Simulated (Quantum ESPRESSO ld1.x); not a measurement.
Po IX, 76 electrons, occupied as [Xe] 4f14 5d6 6s2 (not the ground configuration). All-electron calculation, Dirac Kohn-Sham, BLYP, spin-unpolarised, spherical densities, point nucleus; open shells fill j = l - 1/2 first. Program: ld1.x of Quantum ESPRESSO 7.5.

Spin-orbit splittings of the eigenvalues, e(l+1/2) - e(l-1/2), with zeta = 2 splitting/(2l+1) and mean radii in bohr:

shell  occ.  splitting (eV)  zeta (eV)  <r> j=l-1/2  <r> j=l+1/2
2p        6            2458       1638      0.05290      0.06208
3p        6           552.3      368.2       0.1587       0.1754
3d       10           116.6      46.65       0.1521       0.1571
4p        6           137.2      91.48       0.3702       0.4050
4d       10           25.62      10.25       0.4074       0.4184
4f       14           6.022      1.720       0.4242       0.4300
5p        6               ?          ?       0.8403       0.9169
5d        6           4.252      1.701        1.053        1.079

Estimate the 5p splitting.

Answer. 28.96 eV (zeta = 19.31 eV).

The run behind this took 0.76 s (wall time) on one thread (processor not recorded).
